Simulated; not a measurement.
Computed with an electronic-structure code on PBE0-D4/def2-TZVP structures; ΔE is electronic, products minus reactants. CBS: MP2 limit from def2 TZ/QZ plus the TZ coupled-cluster correction, frozen cores. This one scheme is used for every species. DFT in def2-TZVPP. B3LYP here is the variant with VWN-RPA as its local correlation; programs differ in this. For Se outer-core shells are correlated without core-valence functions, which leaves a few kJ/mol of doubt a bond. Scalar relativity is left out up to krypton. Each species was taken in one conformer, which may not be the lowest.

`COB(S)Cl` + `NC(F)=[Se]` → `COB(N)S` + `FC(Cl)=[Se]`  (redistribution)

```tsv
level	ΔE (kJ/mol)
B3LYP-D4	78.3
ωB97M-V	82.3
PBE	74.5
MP2/def2-QZVPP	72.2
```

Question: What does CCSD(T)/CBS give? (Best estimate.)

Answer: Computed: +73.0 kJ/mol. The listed levels differ from it by 5.3, 9.3, 1.5, -0.8 kJ/mol.

Largest T1 diagnostic among the species: 0.015.

In def2-TZVPP, CCSD(T) changes the Hartree–Fock value by −30.7 kJ/mol (the triples alone add −4.6 kJ/mol) and MP2 changes it by −31.8 kJ/mol. From PBE to PBE0 (25 % exact exchange), in def2-TZVPP and without D4, ΔE moves by +8.6 kJ/mol.

CCSD(T)/CBS has its own doubt, a few kJ/mol and more with outer-core shells, so smaller differences from it don't rank the levels.

Wall times of runs on species here (4 to 11 atoms): PBE0-D4/def2-TZVPP single point (4 runs), 1.3 to 3.4 s each; PBE0-D4/def2-TZVP vibrational analysis (3 runs), 33 s to 2.3 min each. They ran on 2 to 4 threads of various AMD EPYC, Arm Neoverse and Intel Xeon processors. The hosts were shared, and the program was a development build.
